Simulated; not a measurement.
Reactions of C2H4BFSe (`C=C([SeH])BF`).

Program: an electronic-structure code. Geometries: PBE0-D4/def2-TZVP. ΔE: electronic, gas phase. CBS: MP2 limit from def2 TZ/QZ plus the TZ coupled-cluster correction, frozen cores. This one scheme is used for every species, atoms too. For atomizations the MP2-based limit and the directly extrapolated one differ by several kJ/mol either way, and by 10 to 25 for some Ge, Se and Sn compounds, so smaller differences from it don't rank the levels. DFT in def2-TZVPP. No spin–orbit coupling; open shells (•) take unrestricted orbitals. Spin–orbit coupling would lower the free atoms: a little for B, C, F; clearly for Se. Bonds to Se are less sure, by a few kJ/mol each and by 10 to 20 or more in all where they break to atoms, as the def2 sets lack core-valence functions. Scalar relativity is left out up to krypton. One conformer a species, not always the lowest.

| reaction | CCSD(T)/CBS(def2) (kJ/mol) |
| --- | --- |
| `C=C([SeH])BF` + NH₃ → `C=C(N)BF` + H₂Se | 12 |
| `C=C([SeH])BF` + H₂S → `C=C(S)[SeH]` + `BF` | ? |
| `C=C([SeH])BF` → B• + 2 C• + F• + 4 H• + Se• | 3527 |
| `C=C([SeH])BF` + H–F → `C=C(F)[SeH]` + `BF` | 121 |
| `C=C([SeH])BF` + SiH₄ → `C=C([SeH])B[SiH3]` + H–F | 165 |

**Question.** Fill in the missing values. (Best estimate.)

**Answer.** The calculation gave: `C=C([SeH])BF` + H₂S → `C=C(S)[SeH]` + `BF`: +75.9 kJ/mol.

Largest T1 diagnostic: 0.014, for B•.

Wall-clock times of runs on species here (2 to 12 atoms): PBE0-D4/def2-TZVPP single point (11 runs), 0.15 to 6 s each; PBE0-D4/def2-TZVP vibrational analysis (11 runs), 1.2 s to 4.6 min each. They ran on 2 to 4 threads of various AMD EPYC and Arm Neoverse processors (where recorded). Some hosts were shared with other jobs. The program was a development build.
